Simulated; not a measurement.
The rubidium ion Rb+, configuration [Kr]. Calculated with a radial shooting solver on a logarithmic mesh with Libxc functionals: Dirac Kohn-Sham, RPBE, spin-unpolarised, spherical densities, finite nucleus; Fermi nuclear charge, rms radius 4.2036 fm.

Normalised radial functions P(r) = r R(r) (large component), r in bohr:

| r | 4p1/2 | 4p3/2 |
|---|---|---|
| 0.003944 | 0.0041 | 0.0027 |
| 0.005136 | 0.0063 | 0.0045 |
| 0.006688 | 0.0097 | 0.0074 |
| 0.008708 | 0.0150 | 0.0120 |
| 0.01134 | 0.0231 | 0.0192 |
| 0.01476 | 0.0354 | 0.0305 |
| 0.01923 | 0.0535 | 0.0473 |
| 0.02524 | 0.0800 | 0.0725 |
| 0.03286 | 0.1147 | 0.1060 |
| 0.04279 | 0.1576 | 0.1482 |
| 0.05572 | 0.2040 | 0.1949 |
| 0.07255 | 0.2423 | 0.2355 |
| 0.09447 | 0.2527 | 0.2505 |
| 0.123 | 0.2094 | 0.2141 |
| 0.1615 | 0.0875 | 0.1004 |
| 0.2102 | -0.0981 | -0.0796 |
| 0.2738 | -0.2949 | -0.2773 |
| 0.3565 | -0.4055 | -0.3975 |
| 0.4642 | -0.3351 | -0.3438 |
| 0.6044 | -0.0620 | -0.0874 |
| 0.787 | 0.3279 | 0.2942 |
| 1.033 | 0.6868 | 0.6582 |
| 1.345 | 0.8500 | 0.8369 |
| 1.752 | 0.7793 | 0.7835 |
| 2.281 | 0.5488 | 0.5634 |
| 2.97 | 0.2970 | 0.3123 |
| 3.867 | 0.1224 | 0.1324 |
| 5.035 | 0.0345 | 0.0387 |

4p1/2: eigenvalue -22.215 eV, 2 radial nodes at r = 0.184, 0.632 bohr, <r> = 1.69 bohr, 90 % of the charge inside 2.55 bohr. 4p3/2: eigenvalue -21.334 eV, 2 radial nodes at r = 0.189, 0.645 bohr, <r> = 1.73 bohr, 90 % of the charge inside 2.61 bohr.

Timing: the run behind this took 0.13 s of wall time on one thread of Arm Neoverse N1. The host was shared with other jobs.
